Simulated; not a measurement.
HB, charge +1, doublet, geometry from GFN2-xTB (a state made from the parent by changing its charge; the spin is typed, not shown lowest); MP2/6-311G**.

Starting point, a job that works:

Input for the program:
Input:
```yaml
crystal:
  periodic: [false, false, false]
  atoms:
    - {symbol: B, position_ang: [-0.00000000, -0.00000000, -0.19907760]}
    - {symbol: H, position_ang: [0.00000000, 0.00000000, 0.99538801]}
basis:
  gaussian:
    orbitals: 6-311G__.json
total_charge: 1
magnetization: {spin_polarized: true, initial_magnetization: 1}
correlation: {method: mp2}
```
The basis file holds 6-311G** in the JSON format of the Basis Set Exchange.

It converges to -24.85228 Eh.

Edit:
```diff
 total_charge: 1
-magnetization: {spin_polarized: true, initial_magnetization: 1}
+magnetization: {spin_polarized: true, initial_magnetization: 2}
 correlation: {method: mp2}
```

Q: What does the program do after this edit?

A: initial_magnetization was given the multiplicity, not the unpaired electrons. The program stops before any SCF cycle: `Error: a molecule whose nuclei and cores have a total charge of 6 cannot have a net charge of 1 together with 2 unpaired electrons`.

Edit:
```diff
   atoms:
-    - {symbol: B, position_ang: [-0.00000000, -0.00000000, -0.19907760]}
+    - {symbol: B, position: [-0.00000000, -0.00000000, -0.19907760]}
```

Q: What happens when this is run?

A: position was typed without its unit. The program stops before any SCF cycle: `Error: invalid value for 'crystal.atoms': an atom of a molecule in open space has symbol and position_ang alone`.

Edit:
```diff
   gaussian:
-    orbitals: 6-311G__.json
+    orbital: 6-311G__.json
 total_charge: 1
```

Q: What does the program do after this edit?

A: A key is misspelt. The program stops before any SCF cycle: `Error: YAML parse error: error: line 8 column 5: unknown field 'orbital', expected one of orbitals, fitting, final_grid, nuclear_model, ghost_atoms, point_charges, symmetry_tolerance_ang, pivot_positions_ang, initial_orbitals, maximum_overlap, occupation`.

Edit:
```diff
 total_charge: 1
-magnetization: {spin_polarized: true, initial_magnetization: 1}
 correlation: {method: mp2}
```

Q: What does the program do after this edit?

A: The magnetization block was left out for an open shell. The run ends without an error, but with the result of another method (restricted open-shell): -24.85184 Eh against -24.85228 Eh for the correct input (0.280 kcal/mol).
